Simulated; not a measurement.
Another site gives an ion 2.66 eV lower (`c1cc[nH+]cc1`) at the level frozen-core CCSD(T)/cc-pVTZ // PBE0-D4/def2-TZVP.

These are frozen-core CCSD(T)/cc-pVTZ // PBE0-D4/def2-TZVP values and carry that method's errors. The restricted HF reference is unstable towards unrestricted orbitals.

Input:
```yaml
crystal:
  periodic: [false, false, false]
  atoms:
    - { symbol: C, position_ang: [1.089504, -0.744309, -0.017543] }
    - { symbol: C, position_ang: [-0.20517, -1.204605, 0.068366] }
    - { symbol: C, position_ang: [-1.304502, -0.266131, 0.077009] }
    - { symbol: N, position_ang: [-1.076228, 1.115425, -0.001099] }
    - { symbol: C, position_ang: [0.144944, 1.521399, -0.080835] }
    - { symbol: C, position_ang: [1.261806, 0.627165, -0.092363] }
    - { symbol: H, position_ang: [1.936361, -1.419276, -0.026543] }
    - { symbol: H, position_ang: [-0.426446, -2.266414, 0.130644] }
    - { symbol: H, position_ang: [-2.041069, -0.541592, -0.708992] }
    - { symbol: H, position_ang: [-1.959296, -0.461114, 0.954182] }
    - { symbol: H, position_ang: [0.318954, 2.592264, -0.140968] }
    - { symbol: H, position_ang: [2.261142, 1.047192, -0.161859] }
basis:
  gaussian: { orbitals: cc-pVTZ }
correlation:
  method: ccsd_t
total_charge: 1
```

Output:

```
Functional definition: HF
1522 factors; integrals over basis functions are off by at most 1.0e-3 eV
mean field evaluation 1: about -6717.1814 eV, gradient 4.3e1 eV
mean field evaluation 2: about -6717.6064 eV, gradient 4.3e1 eV
mean field evaluation 4: about -6722.6265 eV, gradient 5.9e0 eV
mean field evaluation 8: about -6722.7619 eV, gradient 7.4e-1 eV
mean field evaluation 16: about -6722.7690 eV, gradient 1.4e-6 eV
mean field -6722.76903710 eV, -247.0572052569 hartree, gradient 1.4e-6 eV, S^2 0.000000; 0 other end points of the search recorded, 0 dependent functions left out; unrestricted orbitals would lower it
6 core orbitals not correlated
reference -6722.76903710 eV, -247.0572052569 hartree; 15, 15 occupied and 243, 243 virtual orbitals, 1522 factors
second order -26.20757735 eV of doubles, -0.00000000 eV of singles
cycle   1  -26.13427528 eV  change    7.3e-2 eV  update   1.3e-1
cycle   2  -26.86286670 eV  change   -7.3e-1 eV  update   4.0e-2
cycle   3  -27.03329198 eV  change   -1.7e-1 eV  update   2.3e-2
cycle   4  -27.02146849 eV  change    1.2e-2 eV  update   7.0e-3
cycle   5  -27.01683846 eV  change    4.6e-3 eV  update   4.8e-3
cycle   6  -27.01847160 eV  change   -1.6e-3 eV  update   1.9e-3
cycle   7  -27.01787484 eV  change    6.0e-4 eV  update   8.4e-4
cycle   8  -27.01759627 eV  change    2.8e-4 eV  update   3.2e-4
cycle   9  -27.01769425 eV  change   -9.8e-5 eV  update   1.2e-4
cycle  10  -27.01769041 eV  change    3.8e-6 eV  update   5.1e-5
cycle  11  -27.01768267 eV  change    7.7e-6 eV  update   2.4e-5
perturbative correction -1.42442856 eV, -0.0523467840 hartree
Total energy: -6751.21114833 eV, -248.1024335657 hartree
```

Cost: very roughly 7 core-minutes.
